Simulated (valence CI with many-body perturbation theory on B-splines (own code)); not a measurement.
Results of a calculation; reference values are marked as such.
**Bh⁹⁴⁺: magnetic and hyperfine properties of the levels**

Level of theory: configuration interaction combined with many-body perturbation theory (CI+MBPT): three valence electrons over a frozen Dirac-Fock core [Ne], a basis of 11 s, 11 p, 9 d, 7 f, 5 g, 2 h, 1 i functions for each j, with the one-electron correlation potential Σ1 (screened to all orders), the two-electron term Σ2, the three-electron term Σ3, Breit, model QED; selected single and double excitations, second order for the rest (own B-spline code, finite nucleus).

The last digits are not significant, and no measured levels were compared; by estimate large intervals hold to a few tenths of a per cent, small ones and those within an open d or f shell to about a per cent.

A/g_I is the dipole constant over the nuclear g factor μ/I (μ in nuclear magnetons, uniformly magnetised nucleus), B/Q the quadrupole constant per barn. Both hold the static response of the core; the bare values leave it out. Large factors of s and p1/2 electrons are usually good to 5 to 10 %; those of open d and f shells near neutrality can be off by tens of per cent, and small factors of p3/2, d and f electrons come from cancelling terms and can be off by a factor of two or in sign, in half-filled shells by more. B is blank for J = 1/2, where it vanishes, and for nearly pure S terms. Energies count from the lowest level.

Levels are named by their leading jj configuration (3d3/2^4 stands for four electrons in 3d with j = 3/2), which in mixed levels can hold well under half, so a name can repeat and another be missing. Letters in brackets count levels of one name in rising energy.

```
                        Level  E (eV)      g  A/g_I (MHz)  A/g_I bare  B/Q (MHz/b)  B/Q bare
           (3s^2 3p1/2) J=1/2     0.0  0.619     1.98e+07    1.96e+07                       
           (3s 3p1/2^2) J=1/2   312.7  1.987     4.84e+07    4.76e+07                       
           (3s^2 3p3/2) J=3/2  2339.4  1.302       830000      822000      1850000   1840000
   (3s 3p1/2 3p3/2) J=3/2 [a]  2597.6  1.566      8390000     8250000      1530000   1520000
       (3s 3p1/2 3p3/2) J=5/2  2628.2  1.301     1.41e+07    1.39e+07      1720000   1710000
   (3s 3p1/2 3p3/2) J=3/2 [b]  2649.9  0.959      2580000     2550000       585000    583000
       (3s 3p1/2 3p3/2) J=1/2  2677.1  1.297    -2.14e+07   -2.10e+07                       
           (3s^2 3d3/2) J=3/2  2728.1  0.842        -8690       16100       563000    564000
   (3s 3p1/2 3d3/2) J=3/2 [a]  2931.0  0.576     -3320000    -3230000       415000    419000
       (3s 3p1/2 3d3/2) J=5/2  2964.1  0.983     1.39e+07    1.37e+07       275000    283000
        (3p1/2^2 3p3/2) J=3/2  2969.1  1.166      4420000     4360000      1210000   1200000
       (3s 3p1/2 3d3/2) J=1/2  3012.9  0.413    -2.20e+07   -2.16e+07                       
   (3s 3p1/2 3d3/2) J=3/2 [b]  3038.0  1.246      9380000     9230000       665000    662000
           (3s^2 3d5/2) J=5/2  3146.3  1.172       216000      224000       348000    350000
        (3p1/2^2 3d3/2) J=3/2  3306.1  0.766       452000      460000       339000    346000
   (3s 3p1/2 3d5/2) J=5/2 [a]  3410.4  1.335      4150000     4100000       325000    327000
       (3s 3p1/2 3d5/2) J=7/2  3436.4  1.208      9880000     9730000       223000    226000
   (3s 3p1/2 3d5/2) J=5/2 [b]  3453.5  1.017        67400       87900       298000    299000
       (3s 3p1/2 3d5/2) J=3/2  3457.5  1.113    -1.33e+07   -1.30e+07       184000    185000
        (3p1/2^2 3d5/2) J=5/2  3780.4  1.172       143000      164000       296000    298000
           (3s 3p3/2^2) J=5/2  4954.9  1.428     1.04e+07    1.02e+07       138000    136000
           (3s 3p3/2^2) J=1/2  5016.3  1.940     4.86e+07    4.78e+07                       
           (3s 3p3/2^2) J=3/2  5027.7  1.172     -8730000    -8570000      -115000   -114000
   (3s 3p3/2 3d3/2) J=5/2 [a]  5272.9  1.191      7820000     7700000       128000    126000
        (3p1/2 3p3/2^2) J=3/2  5291.5  1.398      3810000     3750000      -147000   -148000
   (3s 3p3/2 3d3/2) J=1/2 [a]  5306.6  2.128     2.99e+07    2.94e+07                       
   (3s 3p3/2 3d3/2) J=3/2 [a]  5311.0  1.224     -1940000    -1890000       123000    119000
       (3s 3p3/2 3d3/2) J=7/2  5317.6  1.177      7460000     7350000      2170000   2160000
        (3p1/2 3p3/2^2) J=1/2  5322.2  0.600      8110000     8000000                       
   (3s 3p3/2 3d3/2) J=5/2 [b]  5327.4  1.099       770000      775000      1140000   1130000
   (3s 3p3/2 3d3/2) J=3/2 [b]  5370.4  1.014      2690000     2660000      -878000   -868000
   (3s 3p3/2 3d3/2) J=5/2 [c]  5387.4  1.003       -42100      -24300       684000    685000
   (3s 3p3/2 3d3/2) J=1/2 [b]  5402.9  0.612     1.49e+07    1.46e+07                       
(3p1/2 3p3/2 3d3/2) J=5/2 [a]  5594.8  0.941      5020000     4950000      -124000   -121000
(3p1/2 3p3/2 3d3/2) J=3/2 [a]  5610.9  0.851      2770000     2740000     -1010000  -1000000
(3p1/2 3p3/2 3d3/2) J=1/2 [a]  5616.9  0.161     1.00e+07     9890000                       
    (3p1/2 3p3/2 3d3/2) J=7/2  5624.6  0.982      3350000     3310000      2140000   2130000
           (3s 3d3/2^2) J=3/2  5652.4  0.794     -6100000    -5970000        89200     87200
(3p1/2 3p3/2 3d3/2) J=5/2 [b]  5658.9  1.071      1350000     1340000      1270000   1270000
(3p1/2 3p3/2 3d3/2) J=1/2 [b]  5665.9  1.718     1.65e+07    1.62e+07
```

Cost: the run behind this needed 71 s of wall time on one thread of AMD EPYC 9R45 (Zen 5). The host was shared with other jobs.
